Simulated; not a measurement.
```yaml
crystal:
  periodic: [false, false, false]
  atoms:
    - {symbol: C, position_ang: [-2.232828, 0.124882, 0.713785]}
    - {symbol: Se, position_ang: [-1.478766, -0.965033, -0.725538]}
    - {symbol: Si, position_ang: [0.500060, -1.426781, 0.280497]}
    - {symbol: Se, position_ang: [1.663709, 0.440118, 0.829735]}
    - {symbol: C, position_ang: [1.771705, 1.196025, -0.971686]}
    - {symbol: H, position_ang: [-3.126770, 0.596879, 0.310539]}
    - {symbol: H, position_ang: [-2.496706, -0.505011, 1.560630]}
    - {symbol: H, position_ang: [-1.512217, 0.884919, 1.011071]}
    - {symbol: H, position_ang: [1.223195, -2.274240, -0.702161]}
    - {symbol: H, position_ang: [0.324367, -2.143145, 1.569947]}
    - {symbol: H, position_ang: [2.144853, 2.212342, -0.860409]}
    - {symbol: H, position_ang: [2.459747, 0.613670, -1.580786]}
    - {symbol: H, position_ang: [0.780049, 1.210473, -1.420822]}
basis:
  gaussian: {orbitals: def2-mTZVPP}
total_charge: -1
magnetization: {spin_polarized: true, initial_magnetization: 1}
hamiltonian: {xc: {name: PBE0}, dispersion: d4}
output: {forces: true}
```

```sh
$ dft run in.yaml --threads 4 --pin off --events-out ev --progress --plain --max-ram 11315MiB
```

It prints (some lines left out):

```
Functional definition: PBE0
1648 factors; integrals over basis functions are off by at most 1.3e-3 eV
mean field evaluation 1: about -140757.1822 eV, gradient 2.9e1 eV
mean field evaluation 2: about -140754.7168 eV, gradient 3.5e1 eV
mean field evaluation 4: about -140760.8969 eV, gradient 1.4e0 eV
mean field evaluation 8: about -140760.9115 eV, gradient 1.3e-1 eV
mean field evaluation 16: about -140760.9126 eV, gradient 4.9e-4 eV
mean field -140760.91258848 eV, -5172.8681264533 hartree, gradient 1.5e-5 eV, S^2 0.754461; 5 other end points of the search recorded, 0 dependent functions left out
reference -140760.91262309 eV, -5172.8681277252 hartree; 52, 51 occupied and 125, 126 virtual orbitals, 1648 factors
Total energy: -140761.27794809 eV, -5172.8815531711 hartree
Atom 0 at    -2.232828     0.124882     0.713785 Å, force     0.207004     0.357480     0.327607 eV/Å
Atom 1 at    -1.478766    -0.965033    -0.725538 Å, force    -1.668154    -0.948180    -1.726513 eV/Å
Atom 2 at     0.500060    -1.426781     0.280497 Å, force    -0.002247     0.006386    -0.001290 eV/Å
Atom 3 at     1.663709     0.440118     0.829735 Å, force     1.683568     0.904237     1.735192 eV/Å
Atom 4 at     1.771705     1.196025    -0.971686 Å, force    -0.340078     0.022894    -0.402163 eV/Å
Atom 5 at    -3.126770     0.596879     0.310539 Å, force    -0.064172    -0.007810    -0.044471 eV/Å
Atom 6 at    -2.496706    -0.505011     1.560630 Å, force    -0.008864    -0.010160     0.083793 eV/Å
Atom 7 at    -1.512217     0.884919     1.011071 Å, force     0.095073     0.120404     0.183693 eV/Å
Atom 8 at     1.223195    -2.274240    -0.702161 Å, force     0.057277    -0.242265    -0.063165 eV/Å
Atom 9 at     0.324367    -2.143145     1.569947 Å, force     0.093394    -0.188263     0.147605 eV/Å
Atom 10 at     2.144853     2.212342    -0.860409 Å, force     0.050061     0.048066     0.036550 eV/Å
Atom 11 at     2.459747     0.613670    -1.580786 Å, force     0.023010    -0.030366    -0.075889 eV/Å
Atom 12 at     0.780049     1.210473    -1.420822 Å, force    -0.125874    -0.032424    -0.200951 eV/Å
Dipole moment:    -0.117722     0.336336    -0.065981 e Å
```

It took 17 s on 4 threads of an Intel Xeon Platinum 8175M on a shared host, with 0.92 GiB of host memory at the peak.
